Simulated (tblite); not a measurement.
Compound: C4H14GaN3.
Numbering: `[CH3:1][NH:2][Ga:3]([NH:4][CH3:5])[N:6]([CH3:7])[CH3:8]` (hydrogens: H9, H10, H11 on C1; H12 on N2; H13 on N4; H14, H15, H16 on C5; H17, H18, H19 on C7; H20, H21, H22 on C8)

Computed with GFN2-xTB (tblite), gas phase: L-BFGS steps from a force-field or distance-geometry start until the largest atomic force falls under 0.01 eV/Å.

Step 33: E = -697.5924 eV
```
atom  x, y, z in Å  |  force x, y, z in eV/Å
C1     -2.2110    2.3706   -0.2582    0.093  -0.012   0.020
N2     -1.7710    1.0290    0.1015    0.090  -0.127   0.138
Ga3    -0.2750    0.0223   -0.3614    0.010   0.056   0.039
N4     -0.3253   -1.8397   -0.5901   -0.009   0.015   0.239
C5     -1.3113   -2.6556    0.1090   -0.003   0.023   0.021
N6      1.4912    0.6977   -0.0386    0.171  -0.012   0.056
C7      1.8962    0.6568    1.3646   -0.050   0.056  -0.094
C8      2.4881    0.0865   -0.9047    0.005   0.026   0.034
H9     -2.7896    2.8124    0.5541   -0.052   0.027   0.121
H10    -2.8252    2.3807   -1.1593   -0.147   0.000  -0.152
H11    -1.3453    3.0020   -0.4373    0.159   0.002   0.004
H12    -2.5669    0.4549    0.3658   -0.076   0.007  -0.136
H13    -0.0469   -2.2642   -1.4631   -0.007  -0.097  -0.144
H14    -2.2110   -2.8836   -0.4767    0.026   0.040  -0.032
H15    -1.6116   -2.0989    1.0028   -0.038  -0.182  -0.002
H16    -0.8559   -3.6075    0.4151   -0.069   0.087   0.002
H17     2.0148   -0.3488    1.7902   -0.027  -0.050  -0.139
H18     1.1422    1.1934    1.9373   -0.107   0.018   0.127
H19     2.8504    1.1762    1.4792    0.087   0.067  -0.063
H20     3.4607    0.5656   -0.7337   -0.072  -0.032  -0.008
H21     2.1769    0.2720   -1.9372    0.081  -0.081  -0.054
H22     2.6151   -1.0024   -0.7602   -0.064   0.170   0.023
```

Step 34: E = -697.6031 eV
```
atom  x, y, z in Å  |  force x, y, z in eV/Å
C1     -2.2086    2.3772   -0.2523    0.060  -0.033  -0.006
N2     -1.7837    1.0262    0.0988    0.066  -0.081   0.113
Ga3    -0.2795    0.0197   -0.3549    0.006   0.089   0.047
N4     -0.3108   -1.8445   -0.5705   -0.019  -0.053   0.163
C5     -1.3113   -2.6601    0.1065   -0.033   0.000   0.048
N6      1.4908    0.7002   -0.0430    0.214  -0.009   0.107
C7      1.8981    0.6596    1.3589    0.005   0.037   0.033
C8      2.4879    0.0853   -0.9067    0.002   0.008   0.028
H9     -2.7766    2.8234    0.5672   -0.009   0.010   0.090
H10    -2.8348    2.3920   -1.1463   -0.122   0.016  -0.126
H11    -1.3399    3.0022   -0.4443    0.141  -0.035   0.035
H12    -2.5976    0.4602    0.3273   -0.005  -0.012  -0.122
H13    -0.0167   -2.2629   -1.4432   -0.027  -0.087  -0.104
H14    -2.2163   -2.8698   -0.4793    0.062   0.058  -0.074
H15    -1.6069   -2.1072    1.0020   -0.069  -0.169   0.069
H16    -0.8774   -3.6243    0.4072   -0.031   0.125  -0.023
H17     2.0539   -0.3481    1.7760   -0.079   0.012  -0.181
H18     1.1275    1.1644    1.9424   -0.056  -0.010   0.079
H19     2.8397    1.2051    1.4877   -0.001   0.053  -0.123
H20     3.4632    0.5659   -0.7493   -0.125  -0.002  -0.001
H21     2.1656    0.2554   -1.9382    0.109  -0.082  -0.062
H22     2.6230   -1.0007   -0.7470   -0.087   0.166   0.012
```

Question: Estimate the geometry and energy of step 35. (The exact step hangs on the optimiser's Hessian estimate; all steps are aligned on step 34, rigid shifts and turns removed.)

Answer: E = -697.6121 eV, largest force 0.210 eV/Å
```
atom  x, y, z in Å  |  force x, y, z in eV/Å
C1     -2.2056    2.3811   -0.2476    0.009  -0.037  -0.026
N2     -1.7931    1.0231    0.1029    0.002  -0.005   0.070
Ga3    -0.2824    0.0196   -0.3474    0.024   0.082   0.038
N4     -0.2990   -1.8489   -0.5529    0.003  -0.089   0.042
C5     -1.3119   -2.6631    0.1049   -0.060  -0.008   0.060
N6      1.4940    0.7035   -0.0462    0.134   0.027   0.100
C7      1.8988    0.6629    1.3547    0.057   0.018   0.118
C8      2.4885    0.0852   -0.9086   -0.006   0.006   0.012
H9     -2.7675    2.8316    0.5775    0.050  -0.014   0.023
H10    -2.8427    2.3987   -1.1383   -0.041   0.022  -0.041
H11    -1.3324    3.0003   -0.4488    0.081  -0.082   0.060
H12    -2.6226    0.4641    0.2945    0.067  -0.026  -0.104
H13     0.0029   -2.2606   -1.4297   -0.062  -0.051  -0.011
H14    -2.2190   -2.8588   -0.4822    0.071   0.070  -0.116
H15    -1.6053   -2.1176    1.0027   -0.100  -0.123   0.138
H16    -0.8946   -3.6342    0.4017    0.019   0.087  -0.034
H17     2.0802   -0.3461    1.7610   -0.106   0.024  -0.176
H18     1.1162    1.1428    1.9470   -0.009  -0.026   0.027
H19     2.8309    1.2255    1.4931   -0.043   0.055  -0.144
H20     3.4642    0.5650   -0.7611   -0.103   0.049   0.007
H21     2.1613    0.2412   -1.9407    0.109  -0.066  -0.059
H22     2.6286   -0.9961   -0.7374   -0.095   0.087   0.017
```

The energy changes by -0.0091 eV. The first-order estimate −F·Δx gives -0.0127 eV and the mean of the old and new forces, exact on a quadratic surface, -0.0091 eV. The step makes an angle of 77° with the force vector and moves no atom by more than 0.041 Å.

What follows is the cost of the whole relaxation. Time: 4.0 s of wall time. Hardware: an Arm Neoverse N1 with one thread (shared host).
